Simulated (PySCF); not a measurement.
# Diatomics of Sn with the halogens

PBE0 with double-zeta basis sets in PySCF, for the lowest determinant that a PBE0 search found; no spin–orbit coupling. De refers to high-spin ground-configuration atoms. A positive dipole means M(−)Sn(+).

```json
{"M": "F", "basis": "x2c-SVPall", "state (unpaired electrons)": "doublet (π ↑)", "Re (Å)": "1.959", "ωe (cm⁻¹)": "613", "De (eV)": "4.69", "μ (D)": "2.61"}
{"M": "Cl", "basis": "x2c-SVPall", "state (unpaired electrons)": "doublet (π ↑)", "Re (Å)": "2.387", "ωe (cm⁻¹)": "360", "De (eV)": "3.87", "μ (D)": "2.57"}
{"M": "Br", "basis": "def2-SVP", "state (unpaired electrons)": "doublet (π ↑)", "Re (Å)": "2.539", "ωe (cm⁻¹)": "246", "De (eV)": "3.49", "μ (D)": "2.61"}
{"M": "I", "basis": "def2-SVP", "state (unpaired electrons)": "doublet (π ↑)", "Re (Å)": "2.735", "ωe (cm⁻¹)": "197", "De (eV)": "3.03", "μ (D)": "2.42"}
{"M": "At", "basis": "def2-SVP", "state (unpaired electrons)": "doublet (π ↑)", "Re (Å)": "2.820", "ωe (cm⁻¹)": "171", "De (eV)": "2.81", "μ (D)": "2.03"}
```

The shortest bond is that of SnF (1.959 Å), the longest that of SnAt (2.820 Å).

The rows differ in basis set, which adds steps of its own.

Relativity is treated differently too: F spin-free X2C; Cl spin-free X2C; Br scalar-relativistic core potentials; I scalar-relativistic core potentials; At scalar-relativistic core potentials.

Down a group bonds as a rule get longer and wavenumbers fall, partly through the reduced mass; this series shows no clear exception.

These are scalar-relativistic numbers at best; spin–orbit coupling would shift them, the dissociation energy most. States were picked by a PBE0 search and need not be the measured ground states.
